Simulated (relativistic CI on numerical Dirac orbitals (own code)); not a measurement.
Sensitivity of the levels of Og23+ to α and to the nuclear radius

Calculated at this level of theory: Dirac-Coulomb-Breit CI, separate exchange-only KLI orbitals for each configuration, derivatives by finite differences, unscaled Slater integrals, QED left out (own radial code, finite nucleus).

CI space (outside the closed core [Xe] 4f14 5d10 6p6): 5f9 6s2, 5f11, 5f10 6s, 5f10 7s, 5f9 7s2. Levels of other configurations are missing.

With x = (α/α₀)² − 1 an excitation energy changes as ω = ω₀ + qx; K = 2q/ω₀ is the relative enhancement. Terms are leading LS components, so labels can repeat. The field-shift factor is F = δν/δ⟨r²⟩ for the transition from the lowest level.

Lowest level 5f9 6s2 4I°_15/2.

| Level | ω₀ (cm⁻¹) | q (cm⁻¹) | F (GHz/fm²) |
| --- | --- | --- | --- |
| 5f9 6s2 4F°_9/2 | 16586.0 | -1491 | 3.4 |
| 5f9 6s2 4G°_11/2 | 22635.4 | 1487 | 7.07 |
| 5f9 6s2 2P°_3/2 | 30072.4 | -3065 | 6.05 |
| 5f9 6s2 2D°_5/2 | 51301.4 | 1538 | 14.9 |
| 5f9 6s2 2F°_7/2 | 59050.0 | 11180 | 18.3 |
| 5f9 6s2 6H°_13/2 | 73247.2 | 73890 | 72.7 |
| 5f9 6s2 6H°_15/2 | 80100.7 | 66680 | 69.5 |
| 5f9 6s2 6F°_11/2 | 84833.5 | 74340 | 76.9 |
| 5f9 6s2 4F°_7/2 | 87907.2 | 71840 | 74.8 |
| 5f9 6s2 6F°_9/2 | 88980.0 | 74000 | 76.2 |
| 5f9 6s2 4K°_17/2 | 96221.0 | 67050 | 75 |
| 5f9 6s2 4D°_1/2 | 96546.8 | 71110 | 77.2 |
| 5f9 6s2 4D°_5/2 | 99118.0 | 73060 | 78.7 |
| 5f9 6s2 4M°_21/2 | 100531.9 | 67720 | 77.1 |
| 5f9 6s2 4L°_19/2 | 100907.0 | 67240 | 76.8 |
| 5f9 6s2 4H°_13/2 | 109795.0 | 69740 | 79.8 |
| 5f9 6s2 2I°_11/2 | 111706.0 | 68260 | 78.9 |
| 5f9 6s2 4G°_5/2 | 112362.6 | 75820 | 83.9 |
| 5f9 6s2 2H°_9/2 | 112490.5 | 68630 | 78.8 |
| 5f9 6s2 4P°_3/2 | 116352.6 | 70190 | 81 |
| 5f9 6s2 2K°_15/2 | 119733.8 | 67860 | 81.8 |
| 5f9 6s2 6P°_7/2 | 120689.8 | 73310 | 83.2 |
| 5f9 6s2 2H°_9/2 | 122568.5 | 68580 | 83.2 |

At this charge energies of transitions that change n are usually good to better than 1 %, and those within a shell (Δn = 0) to a few per cent. Terms inside the open d or f shell come out 10 to 20 % too wide with unscaled integrals.

Which transition from the lowest level has the largest |K|?

5f9 6s2 6H°_13/2 at 73247.2 cm⁻¹, K = 2.02.
